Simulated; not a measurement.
Species: the americium anion Am0.5-. Configuration: [Rn] 5f6.5 7s2 7p1 (fractional occupations, a model configuration). Calculated with a radial shooting solver on a logarithmic mesh with Libxc functionals: scalar-relativistic Kohn-Sham, LDA (Slater exchange, Perdew-Wang correlation), spin-unpolarised, spherical densities, point nucleus.

X-ray form factor f0, the Fourier transform of the density (f0(0) = 95.5):

sin(theta)/lambda (1/angstrom)  f0 (electrons)
0.05                                    93.336
0.1                                     89.254
0.15                                    84.763
0.2                                     80.148
0.25                                    75.574
0.3                                     71.207
0.4                                     63.489
0.5                                     57.143
0.6                                     51.839
0.8                                     43.340
1                                       36.867
1.25                                    30.626
1.5                                     25.633
2                                       18.529

Run time: the calculation behind this took 0.27 s of wall time on one thread of Arm Neoverse N1. The host was shared, so the time is rough.
